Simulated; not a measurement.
Results of a calculation; reference values are marked as such.
Bk3+, 94 electrons, occupied as [Rn] 5f7 7f1 (not the ground configuration). Level of theory: scalar-relativistic Kohn-Sham, PBE, spin-polarised, spherical densities, point nucleus; open shells are filled with parallel spins first (spin-orbit coupling, left out, can overturn this in heavy ions) (a radial shooting solver on a logarithmic mesh with Libxc functionals).

Normalised radial functions P(r) = r R(r), r in bohr:

r	5d down	6p up
0.0005192	0.0000	0.0010
0.0007324	0.0000	0.0018
0.001025	0.0000	0.0030
0.001446	0.0001	0.0052
0.002023	0.0002	0.0087
0.002854	0.0006	0.0149
0.003993	0.0014	0.0247
0.005632	0.0033	0.0409
0.007882	0.0078	0.0649
0.01112	0.0185	0.0994
0.01556	0.0416	0.1402
0.02195	0.0902	0.1769
0.03071	0.1782	0.1798
0.04332	0.3188	0.1089
0.0611	0.4771	-0.0532
0.0855	0.5289	-0.2221
0.1206	0.2852	-0.2122
0.1688	-0.2749	0.0768
0.2381	-0.7406	0.3498
0.3331	-0.4402	0.1172
0.4699	0.5848	-0.4246
0.6576	1.2972	-0.3910
0.9276	1.0822	0.3697
1.298	0.4827	0.9318
1.831	0.1111	0.7883
2.562	0.0123	0.3416
3.614	0.0004	0.0697
5.098	0.0000	0.0054
7.133	0.0000	0.0001
10.06	0.0000	0.0000
14.08	0.0000	0.0000
19.86	0.0000	0.0000

5d down: eigenvalue -160.49 eV, 2 radial nodes at r = 0.145, 0.391 bohr, <r> = 0.784 bohr, 90 % of the charge inside 1.14 bohr. 6p up: eigenvalue -61.227 eV, 4 radial nodes at r = 0.0554, 0.157, 0.359, 0.799 bohr, <r> = 1.57 bohr, 90 % of the charge inside 2.24 bohr.

The run behind this took 0.42 s on one thread (processor not recorded).
